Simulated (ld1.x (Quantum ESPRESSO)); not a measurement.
## astatine (At) PAW: all-electron and pseudo phase curves

* Element: astatine
* Generator: ld1.x (Quantum ESPRESSO) 7.5
* Type: PAW
* Functional: BP86
* Relativity: fully relativistic
* Frozen core: [Xe] 4f14 5d10
* Valence charge: 7
* Reference configuration: 6s2 6p4 (charge +1)
* Partial waves: 6s (bound): rcut 1.60, rcutus 2.05 bohr; 6s channel at 2.1 Ry: rcut 1.60, rcutus 2.05 bohr; 6p (bound): rcut 1.90, rcutus 2.15 bohr; 6p channel at -0.75 Ry: rcut 1.90, rcutus 2.15 bohr
* Local potential: all-electron potential smoothed inside 1.85 bohr (lloc = -1)
* Core correction: a·sin(br)/r model core, default radius (ld1.x builds one for every PAW set, though the input has nlcc=.false.)
* Augmentation charge: PSQ, inside the norm-conserving radii

Open shells are filled in proportion to 2j + 1 (rel_dist='average').

The phase is arctan(r·u′/u) with u = r·R(r), unwrapped; energies in Ry, scanned from -4 to 5 Ry. A pole is an energy at which the radial function vanishes at the test radius. The pseudo phase is shifted by a multiple of π to meet the all-electron one at the reference energy, and phase errors are pseudo minus all-electron; the curves can meet again beyond the range given. Levels narrower than the energy grid can be missing from the lists of poles.

```
channel  radius (bohr)  reference energy (Ry)  poles, all-electron  poles, pseudo  unbroken range about the reference energy with phases within 0.05 rad  phase error 1 Ry above the reference energy (rad)
      s           2.34                  -2.05                -0.53          -0.54                                                        the whole range                                             -0.001
   p1/2           2.34                  -1.25                 0.95           0.94                                                              below 3.3                                             -0.000
   p3/2           2.34                  -1.01                 1.95     1.53, 2.41                                                              below 1.6                                             -0.001
```

The ghost test of this file was not conclusive.

Phases in the p3/2 channel:

```
E (Ry)  all-electron  pseudo
 -4.00         1.280   1.279
 -3.76         1.264   1.262
 -3.52         1.244   1.242
 -3.28         1.220   1.218
 -3.04         1.190   1.188
 -2.80         1.154   1.152
 -2.56         1.108   1.105
 -2.32         1.046   1.042
 -2.08         0.961   0.957
 -1.84         0.838   0.832
 -1.60         0.650   0.642
 -1.36         0.358   0.347
 -1.12        -0.055  -0.067
 -0.88        -0.495  -0.503
 -0.64        -0.830  -0.834
 -0.40        -1.048  -1.050
 -0.16        -1.190  -1.191
  0.08        -1.287  -1.288
  0.32        -1.356  -1.357
  0.56        -1.409  -1.411
  0.80        -1.450  -1.453
  1.04        -1.483  -1.490
  1.28        -1.511  -1.524
  1.52        -1.535  -1.567
  1.76        -1.556  -1.907
  2.00        -1.574  -4.649
  2.24        -1.592  -4.695
  2.48        -1.608  -4.718
  2.72        -1.623  -4.737
  2.96        -1.638  -4.752
  3.20        -1.653  -4.767
  3.44        -1.667  -4.781
  3.68        -1.683  -4.794
  3.92        -1.698  -4.808
  4.16        -1.715  -4.821
  4.40        -1.734  -4.835
  4.64        -1.754  -4.850
  4.88        -1.776  -4.866
```

Cost: the calculation behind this took 6.4 s on one thread (processor not recorded).
